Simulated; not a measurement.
Harmonic frequencies (cm⁻¹) at PBE0-D4/def2-TZVP from the program: 154, 190, 255, 373, 583, 754, 852, 915, 928, 944, 1023, 1064, 1115, 1214, 1220, 1240, 1313, 1452, 1664, 2444, 3075, 3122, 3133, 3153.

Each molecule was computed in one conformer, which needn't be the lowest.

(1) Which molecule is it?
A. `OC1C[SiH2]1`
B. `C[SiH2][GeH2][OH]`
C. `[SeH]C1CC=N1`
D. `B[NH][Al]([F])[SH]`

## Answers

(1) C.

Wall times of runs on species here: PBE0-D4/def2-TZVP vibrational analysis (4 runs), 85 s to 5.6 min each. They ran on 2 to 4 threads of various Intel Xeon processors (where recorded). Some shared hosts; development build.
